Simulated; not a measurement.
Mulliken charges of `[SiH3]C1=NC1` from ωB97M-V/def2-TZVPP (PBE0-D4/def2-TZVP geometry).

```tsv
atom	x (Å)	y (Å)	z (Å)	charge (e)
Si1	-0.351	1.220	-0.832	0.204
C2	0.369	-0.208	0.116	-0.044
N3	1.470	-0.733	0.413	-0.172
C4	0.235	-1.398	0.954	-0.156
H5	-1.258	0.664	-1.865	-0.010
H6	-1.129	2.049	0.120	-0.010
H7	0.740	2.008	-1.453	-0.007
H8	-0.041	-2.350	0.510	0.097
H9	0.054	-1.299	2.020	0.097
```

**Question.** By hand: the dipole of these point charges (1 e Å = 4.8032 D).

**Answer.** Σ q r = (-0.357, 0.207, -0.122) e Å, of length 0.430 e Å = 2.07 D.

**Question.** How does the dipole of the full density compare? (Best estimate.)

**Answer.** Computed: (-0.411, 0.147, -0.077) e Å, 2.13 D; the point charges give 0.97 times that, at 12° from its direction.

Point charges leave out the atoms' own dipoles, such as those of lone pairs, and Mulliken's split depends on the basis, so the close match here is no proof of good charges.

Wall-clock times of runs on this molecule (9 atoms): PBE0-D4/def2-TZVPP single point, 1.7 s; PBE0-D4/def2-TZVP vibrational analysis, 68 s. They ran on 2 threads of Intel Xeon 6975P-C. The hosts were shared, and the program was a development build.
